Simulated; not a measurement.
Someone proposes this structure and relaxes it. K(OH) (intended: SMILES [OH][K]), all coordinates scaled by 0.88.

```xyz
3

K     -1.0245    -0.6699    -0.8525
O      0.3617    -0.0307     0.2800
H      0.6628     0.7005     0.5725
```
Charge 0, spin multiplicity 1.

**Question.** What does the optimisation end at, by PBE-D3(BJ)/def2-TZVP, restricted as run?

**Answer.** After 7 energy evaluations the energy has fallen by 33.3 kcal/mol and the intended bonds are there. Against the start: No longer counted as bonds: K1–H3 (2.60 → 3.18 Å). The end point (C∞v): minimum.

Final geometry:
```xyz
3

K     -1.1980    -0.8900    -1.0053
O      0.2773     0.2064     0.2328
H      0.9207     0.6834     0.7725
```

Bonds are judged by distance (1.2 times the sum of covalent radii, 1.32 for bridging hydrogen, 1.5 where pieces are held stiffly; atoms across a flat four-ring of two O, N, S or halogen bridges, and doubly bridged s-block atoms, are not joined).
